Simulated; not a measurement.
Results at the PBE0-D4/def2-TZVP geometry: LUMO energy (PBE/def2-TZVPP) -0.31 eV; HOMO energy (PBE/def2-TZVPP) -5.90 eV; size of the dipole moment (B3LYP/def2-TZVPP) 3.34 D.

Each molecule was computed in one conformer, which needn't be the lowest.

Task: Which molecule gave them?
A. `[NH2][GeH2][NH][SiH](N)F`
B. `C[Si@H](O)[Si@H](O)F`
C. `CO[Si](C)(C)C[Si](Cl)(Cl)OC`
D. `CO[SiH2]O[SiH](O)F`

Result: A. The others give `C[Si@H](O)[Si@H](O)F`: -1.30, -6.43, 1.61; `CO[Si](C)(C)C[Si](Cl)(Cl)OC`: -0.15, -6.49, 3.31; `CO[SiH2]O[SiH](O)F`: -0.66, -7.15, 3.67.

B3LYP here is the variant with VWN-RPA as its local correlation; programs differ in this.

Wall-clock time of a run on species here: PBE0-D4/def2-TZVP vibrational analysis, 2.7 min. It ran on one NVIDIA H100 GPU, with 2 threads (processor not recorded). Shared GPU; development build.
